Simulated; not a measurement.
Results of a calculation; reference values are marked as such.
All-electron atom: the dubnium ion Db+ in [Rn] 5f14 6d2 7s2 (the NIST ground configuration). Level of theory: Dirac Kohn-Sham, PBE, spin-unpolarised, spherical densities, finite nucleus; open shells fill j = l - 1/2 first; Fermi nuclear charge, rms radius 5.96 fm (estimated from 0.836 A^(1/3) + 0.57 fm) (a radial shooting solver on a logarithmic mesh with Libxc functionals).

Spin-orbit splittings of the eigenvalues, e(l+1/2) - e(l-1/2), with zeta = 2 splitting/(2l+1) and mean radii in bohr:

shell  occ.  splitting (eV)  zeta (eV)  <r> j=l-1/2  <r> j=l+1/2
2p        6            7571       5048      0.03592      0.04810
3p        6            1803       1202       0.1111       0.1328
3d       10           331.9      132.8       0.1136       0.1197
4p        6           500.1      333.4       0.2531       0.2937
4d       10           85.91      34.36       0.2861       0.2974
4f       14           24.53      7.009       0.2781       0.2834
5p        6           135.1      90.08       0.5285       0.6119
5d       10           19.69      7.875       0.6599       0.6872
5f       14           3.333     0.9522       0.8879       0.9144
6p        6           22.71      15.14        1.220        1.485
6d        2           1.320     0.5280        2.217        2.384

Run time: the run behind this took 0.25 s (wall time) on one thread (processor not recorded).
